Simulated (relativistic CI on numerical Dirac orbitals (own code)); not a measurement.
**Calculated levels, Es LXXXVIII**

These numbers are calculated, not measured: Dirac-Coulomb-Breit CI, KLI orbitals optimised for each configuration, a model potential for QED, unscaled Slater integrals (own radial code, finite nucleus).

Configuration list (outside the closed core [Ne]): 3s², 3s3p, 3p², 3s3d, 3d², 3p3d, 3p4s, 3s4s, 3d4s, 3s4p, 3s4d, 3s4f, 3s5s, 3s5p, 4s², 3s5d. Levels of other configurations are missing.

```tsv
No.	Configuration	Term	J	E (Ry)	%	Next component (%)	Lifetime (s)
1	3s²	¹S	0	0.000	99		
2	3s3p	³P°	0	16.908	100		
3	3s3p	³P°	1	18.715	69	31 ¹P°	2.41e-11
4	3p²	³P	0	39.932	67	32 ¹S	3.97e-12
5	3s3p	³P°	2	131.267	100		5.63e-11
6	3s3p	¹P°	1	135.255	69	31 ³P°	2.16e-14
7	3p²	¹D	2	151.761	43	21 ³P	3.35e-13
8	3p²	³P	1	152.622	99	1 3s3d ³D	3.07e-14
9	3s3d	³D	1	153.943	99	1 3p² ³P	3.61e-14
10	3s3d	³D	2	156.275	48	22 3p² ¹D	1.77e-14
11	3p3d	³F°	2	171.922	75	20 ¹D°	9.90e-12
12	3p3d	³D°	1	176.016	51	32 ¹P°	2.92e-14
13	3s3d	³D	3	177.148	100		8.22e-13
14	3s3d	¹D	2	178.944	65	34 ³D	4.73e-13
15	3p3d	³P°	2	197.408	48	35 ³D°	7.61e-13
16	3p3d	³F°	3	197.832	47	31 ¹F°	9.32e-13
17	3p²	³P	2	267.663	66	34 ¹D	1.47e-14
18	3p²	¹S	0	269.808	67	33 ³P	1.49e-14
19	3p3d	³D°	2	287.938	53	22 ¹D°	1.69e-14
20	3p3d	³F°	3	288.942	52	38 ¹F°	1.78e-14
21	3p3d	³P°	1	289.031	56	39 ³D°	1.67e-14
22	3p3d	³P°	0	289.037	100		1.66e-14
23	3d²	³F	2	309.446	70	26 ¹D	1.98e-14
24	3p3d	³F°	4	309.946	100		3.09e-14
25	3p3d	¹D°	2	311.159	44	44 ³P°	2.85e-14
26	3d²	³P	0	312.434	64	36 ¹S	1.88e-14
27	3p3d	³D°	3	312.996	68	31 ¹F°	2.86e-14
28	3p3d	¹P°	1	314.401	62	27 ³P°	2.70e-14
29	3d²	³F	3	332.223	100		3.83e-14
30	3d²	³P	2	333.458	50	26 ¹D	3.67e-14
31	3d²	¹G	4	333.741	77	23 ³F	4.02e-14
32	3d²	³P	1	334.147	100		3.59e-14
33	3d²	³F	4	355.902	77	23 ¹G	4.48e-13
34	3d²	¹D	2	357.079	48	46 ³P	3.86e-13
35	3d²	¹S	0	359.998	64	36 ³P	2.94e-13
36	3s4s	³S	1	492.227	100		3.17e-15
37	3s4s	¹S	0	494.026	100		3.26e-15
38	3s4p	³P°	0	500.903	100		1.12e-14
39	3s4p	³P°	1	501.035	67	33 ¹P°	3.69e-15
40	3p4s	³P°	0	512.083	100		4.18e-15
41	3p4s	³P°	1	512.199	67	33 ¹P°	3.60e-15
42	3s4p	³P°	2	547.330	100		1.98e-14
43	3s4p	¹P°	1	547.833	67	33 ³P°	6.32e-15
44	3s4d	³D	1	555.577	100		2.69e-15
45	3s4d	³D	2	555.649	61	39 ¹D	2.69e-15
46	3s4d	³D	3	565.542	100		2.34e-15
47	3s4d	¹D	2	565.736	61	39 ³D	2.34e-15
48	3s4f	³F°	2	570.006	100		1.08e-15
49	3s4f	³F°	3	570.306	67	33 ¹F°	1.08e-15
50	3s4f	³F°	4	574.324	100		1.14e-15
51	3s4f	¹F°	3	574.959	67	33 ³F°	1.14e-15
52	3p4s	³P°	2	627.137	100		4.55e-15
53	3p4s	¹P°	1	627.633	67	33 ³P°	2.65e-15
54	3d4s	³D	1	647.284	100		3.07e-15
55	3d4s	³D	2	647.413	61	39 ¹D	3.08e-15
56	3d4s	³D	3	670.747	100		3.29e-15
57	3d4s	¹D	2	671.015	61	39 ³D	3.35e-15
58	3s5s	³S	1	708.802	100		4.06e-15
59	3s5s	¹S	0	709.453	100		4.24e-15
60	3s5p	³P°	0	713.039	100		7.32e-15
61	3s5p	³P°	1	713.083	67	33 ¹P°	4.27e-15
62	3s5p	³P°	2	736.224	100		1.75e-14
63	3s5p	¹P°	1	736.399	67	33 ³P°	7.28e-15
64	3s5d	³D	1	740.228	100		3.48e-15
65	3s5d	³D	2	740.265	61	39 ¹D	3.48e-15
66	3s5d	³D	3	745.346	100		3.20e-15
67	3s5d	¹D	2	745.446	61	39 ³D	3.18e-15
68	4s²	¹S	0	989.314	100		1.61e-15
```

Energies count from the lowest computed level; ° marks odd parity; lifetimes are radiative, by E1, M1, E2, M2 decay to levels of this space only; some are left blank where a channel outside the calculation adds to the decay or the decay crosses a small, uncertain gap.

The mean weight of the leading LS term, summed over parents, in these 68 levels is 78 %, and that of the leading jj configuration (from the same eigenvectors) 99 %, so jj coupling describes them better and the LS labels are nominal.

At this charge energies of transitions that change n are usually good to better than 1 %, and those within a shell (Δn = 0) to a few per cent.

LS names give the leading component of a level, which can be under half, so a name can repeat, a term be missing and a line seem to break the LS rules.

The run behind this took 1.5 s of wall time on one thread (processor not recorded).
